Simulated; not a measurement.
The numbers below are computed, except where a source is named.
Correlation energies from several functionals, in hartree. Species: In+ [Kr] 4d10 5s2; Cd+ [Kr] 4d10 5s1; B3+ [He]. Level of theory: non-relativistic Kohn-Sham, PBE, spin-polarised, spherical densities, point nucleus (a radial shooting solver on a logarithmic mesh with Libxc functionals). Every spin shell is full or empty, so the densities are truly spherical. Functionals are evaluated on that one density, not self-consistently.

functional      In+      Cd+        B3+
PW92        -4.6153  -4.5072   -0.16252
VWN5        -4.6355  -4.5273   -0.16340
PZ          -4.6136  -4.5046   -0.16183
Wigner      -2.5715  -2.5028   -0.10593
Chachiyo    -4.5543  -4.4470   -0.15938
PBE         -2.5683  -2.5097  -0.046365
PBEsol      -2.9075  -2.8398  -0.059417
LYP         -2.4524  -2.3926  -0.049926
P86         -2.9117  -2.8403  -0.052683
TPSS        -2.5710  -2.5104  -0.047363
revTPSS     -2.6024  -2.5401  -0.049735
SCAN        -2.5692  -2.5053  -0.042301
r2SCAN      -2.5847  -2.5191  -0.042301
B95         -3.1308  -3.0501  -0.060212
Tao-Mo      -2.4816  -2.4235  -0.032182

Cost: 3 timed runs behind this needed 0.11 to 0.32 s of wall time each, on one thread (processor not recorded).
